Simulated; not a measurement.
Reactions of `C[SiH2][SiH2]Br`.

Program: an electronic-structure code. Geometries: PBE0-D4/def2-TZVP. ΔE: electronic, gas phase. CCSD(T)/CBS adds triple-zeta CCSD(T) − MP2 to the extrapolated MP2 energy (def2 sets, frozen cores). This one scheme is used for every species. Double bonds are as drawn, so ΔE can hold a change between cis and trans. DFT in def2-TZVPP. B3LYP here is the variant with VWN-RPA as its local correlation; programs differ in this. For As, Br, Ge outer-core shells are correlated without core-valence functions, which leaves a few kJ/mol of doubt a bond. Scalar relativity is left out up to krypton. One conformer a species, not always the lowest.

| reaction | B3LYP-D4 (kJ/mol) | MP2/CBS(def2) (kJ/mol) | B2PLYP (kJ/mol) |
| --- | --- | --- | --- |
| `C[SiH2][SiH2]Br` + `OBF` → `C[SiH2][SiH2]O` + `FBBr` | 87 | 87 | 84 |
| `C[SiH2][SiH2]Br` + `C#CC(=C)[SiH3]` → `C#C[SiH2][SiH2]C` + `C=C([SiH3])Br` | 102 | 102 | 99 |
| `C[SiH2][SiH2]Br` + `[SiH3]/C=C/[SiH3]` → `C[SiH2]/C=C/[SiH3]` + `[SiH3][SiH2]Br` | 0 | -1 | -2 |
| `C[SiH2][SiH2]Br` + `CSS` → `C[SiH2]CSS` + `[SiH3]Br` | 9 | -1 | 7 |
| `C[SiH2][SiH2]Br` + `[Cl][GeH3]` → `Cl[SiH2]Br` + `C[SiH2][GeH3]` | -35 | -45 | -38 |
| `C[SiH2][SiH2]Br` + H₂ → `[SiH3][SiH2]Br` + CH₄ | -29 | -20 | -33 |
| `C[SiH2][SiH2]Br` + `NC(F)[SiH3]` → `C[SiH2]C(N)F` + `[SiH3][SiH2]Br` | -2 | -2 | -2 |
| `C[SiH2][SiH2]Br` → `C[SiH2]Br` + `[SiH2]` | 228 | 245 | 223 |
| `C[SiH2][SiH2]Br` + `OCN[SiH3]` → `[SiH3][SiH2]Br` + `C[SiH2]NCO` | -4 | -4 | -5 |
| `C[SiH2][SiH2]Br` + arsine → `C[SiH2][SiH2][AsH2]` + HBr | 59 | 62 | 62 |

Give the CCSD(T)/CBS values in the same order. (An estimate is asked.)

The program gave: 86, 98, -1, 6, -41, -26, -2, 230, -5, 60 kJ/mol.

Largest T1 diagnostic: 0.014, for `[SiH2]`.

Wall times of runs on species here (2 to 15 atoms): PBE0-D4/def2-TZVPP single point (27 runs), 0.05 to 6 s each on 2 to 4 threads; PBE0-D4/def2-TZVP vibrational analysis (19 runs), 0.15 s to 2.9 min each on 2 to 4 threads, plus one NVIDIA H100 GPU for one of the runs. They ran on various AMD EPYC, Arm Neoverse and Intel Xeon processors (where recorded). Some hosts and some GPUs were shared, and the program was a development build.
